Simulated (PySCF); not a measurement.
SMILES CCOB(OC)OC (C₄H₁₁BO₃) (GFN2-xTB optimised geometry):

```
19

B     -0.296    -0.026     0.000
O     -0.899    -1.256    -0.025
C     -2.261    -1.575    -0.152
H     -2.667    -1.214    -1.102
H     -2.330    -2.665    -0.132
H     -2.854    -1.168     0.672
O      1.068    -0.026     0.000
C      1.806    -1.226    -0.067
H      1.558    -1.786    -0.972
H      2.860    -0.950    -0.079
H      1.597    -1.859     0.799
O     -0.820     1.227     0.000
C     -2.148     1.640     0.227
C     -2.498     1.631     1.713
H     -2.206     2.665    -0.158
H     -2.860     1.023    -0.334
H     -1.811     2.276     2.255
H     -3.514     1.990     1.858
H     -2.412     0.626     2.119
```

Level of theory: B3LYP/def2-SVP run with PySCF.

**Question.** What are the frontier orbital energies and the dipole moment?

**Answer.** HOMO-2 -7.99 eV, HOMO-1 -7.85 eV, HOMO -7.30 eV, LUMO 1.18 eV, LUMO+1 1.73 eV; dipole moment 2.86 D.

On the same geometry PBE/def2-SVP run with PySCF gives HOMO-2 -6.60 eV, HOMO-1 -6.50 eV, HOMO -5.99 eV, LUMO 0.65 eV, LUMO+1 1.05 eV; dipole moment 2.71 D.

Meta-Löwdin charges at B3LYP/def2-SVP: B1 0.51, O2 -0.41, C3 -0.06, H4 0.09, H5 0.11, H6 0.09, O7 -0.40, C8 -0.06, H9 0.09, H10 0.10, H11 0.09, O12 -0.39, C13 0.06, C14 -0.29, H15 0.10, H16 0.07, H17 0.10, H18 0.10, H19 0.09.
